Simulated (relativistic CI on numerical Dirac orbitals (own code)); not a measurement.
## Radial parameters of U60+

Computed by Dirac-Coulomb-Breit CI, orbitals from a KLI potential per configuration, model QED, unscaled Slater integrals (own radial code, finite nucleus).

Slater integrals F^k, G^k are unscaled and averaged over j, outside the closed core [Ar] 3d10; ζ comes from projecting the Hamiltonian with its Breit term on Σ l·s of the shell.

- 4s²4p²: F^2(4p,4p) = 337090, ζ(4p) = 1.6868e+06 cm⁻¹; <r>(4p) = 0.2976, <r^2>(4p) = 0.1007 (bohr units).
- 4s4p³: F^2(4p,4p) = 337080, G^1(4s,4p) = 440830, ζ(4p) = 1.6859e+06 cm⁻¹; <r>(4s) = 0.2871, <r^2>(4s) = 0.09301, <r>(4p) = 0.2976, <r^2>(4p) = 0.1007 (bohr units).
- 4s²4p4d: ζ(4p) = 1.6883e+06, F^2(4p,4d) = 333920, G^1(4p,4d) = 407940, G^3(4p,4d) = 262660, ζ(4d) = 205650 cm⁻¹; <r>(4p) = 0.2977, <r^2>(4p) = 0.1008, <r>(4d) = 0.2948, <r^2>(4d) = 0.0996 (bohr units).

Averages of the first 10 configurations, taken without configuration mixing, which lowers the lowest level and can move excited configurations by several eV; other configurations of the list can lie among them:

```csv
Configuration,Parity,States,Average energy above the lowest level (eV)
4s²4p²,even,15,417.9
4s4p³,odd,40,778.0
4s²4p4d,odd,60,786.9
4p⁴,even,15,1153.3
4s²4d²,even,45,1160.3
4s²4p4f,even,84,1064.2
4s4p²4d,even,300,1140.4
4s²4f²,even,91,1712.4
4s4p²4f,odd,420,1418.0
4p²4d²,even,675,1869.3
```

Run time: the calculation behind this took 1.4 s of wall time on one thread (processor not recorded).
